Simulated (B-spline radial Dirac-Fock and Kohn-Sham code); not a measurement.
## X-ray form factors of thorium in several charge states

Method: configuration-average Dirac-Fock orbitals. Computed with a radial atomic solver.

Configurations: Th⁶⁴⁺ [Ar] 3d8; Th⁶⁵⁺ [Ar] 3d7; Th⁶⁶⁺ [Ar] 3d6; Th⁶⁷⁺ [Ar] 3d5; Th⁶⁸⁺ [Ar] 3d4. The first column is f₀ of Th⁶⁴⁺, the others are differences from it.

| s (Å⁻¹) | Th⁶⁴⁺ | Δ Th⁶⁵⁺ | Δ Th⁶⁶⁺ | Δ Th⁶⁷⁺ | Δ Th⁶⁸⁺ |
| --- | --- | --- | --- | --- | --- |
| 0 | 26.000 | -1.000 | -2.000 | -3.000 | -4.000 |
| 0.1 | 25.970 | -0.998 | -1.996 | -2.995 | -3.993 |
| 0.2 | 25.880 | -0.993 | -1.985 | -2.978 | -3.972 |
| 0.3 | 25.732 | -0.983 | -1.967 | -2.952 | -3.936 |
| 0.4 | 25.526 | -0.971 | -1.942 | -2.915 | -3.887 |
| 0.5 | 25.265 | -0.955 | -1.911 | -2.868 | -3.825 |
| 0.7 | 24.586 | -0.913 | -1.829 | -2.746 | -3.665 |
| 0.9 | 23.720 | -0.861 | -1.725 | -2.592 | -3.462 |
| 1.1 | 22.696 | -0.800 | -1.604 | -2.412 | -3.224 |
| 1.4 | 20.939 | -0.696 | -1.399 | -2.107 | -2.821 |
